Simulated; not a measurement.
Values are calculated unless marked as measured or tabulated.
Q: Ionisation of Db, [Rn] 5f14 6d3 7s2, to Db+, [Rn] 5f14 6d2 7s2, under several functionals. Dirac Kohn-Sham, spin-unpolarised, spherical densities, finite nucleus; open shells fill j = l - 1/2 first; a radial shooting solver on a logarithmic mesh with Libxc functionals. Known Delta-SCF values: AM05 7.068 eV; XLYP 6.956 eV. What does exchange-only PBE give, and what is its highest occupied eigenvalue?

A: 6.184 eV by Delta-SCF; the 6d3/2 eigenvalue is -2.456 eV. NIST: 6.8 eV (theoretical).

Beside tabulated values, note that spin-unpolarised runs miss the spin-polarisation part of the exchange energy of open shells.

Run times: 18 timed runs behind this took 0.19 to 0.21 s of wall time each (median 0.2 s), on one thread (processor not recorded).
